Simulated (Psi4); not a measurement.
Here is a job for Psi4.
```
memory 2 GB

molecule mol {
0 1
Si   -0.288906    0.946481    0.771451
H     0.382608    2.122327    0.129654
Si    0.207329   -0.807678   -0.597427
H     0.996315   -0.861303   -1.840963
H    -1.091687   -1.388386   -0.989240
H     0.854851   -1.815878    0.264216
}

set {
  basis pcseg-1
  reference rhf
}

energy('scf')
print_variables()
```

Q: Predict the number of basis functions from Psi4 with HF/pcseg-1.

A: 56

Q: What is the computed nuclear repulsion energy (HF/pcseg-1)?

A: 76.0989 Eh

Q: Predict the dipole moment from HF/pcseg-1.

A: 0.98 D

Q: What total energy does HF/pcseg-1 give?

A: -580.060670 Ha
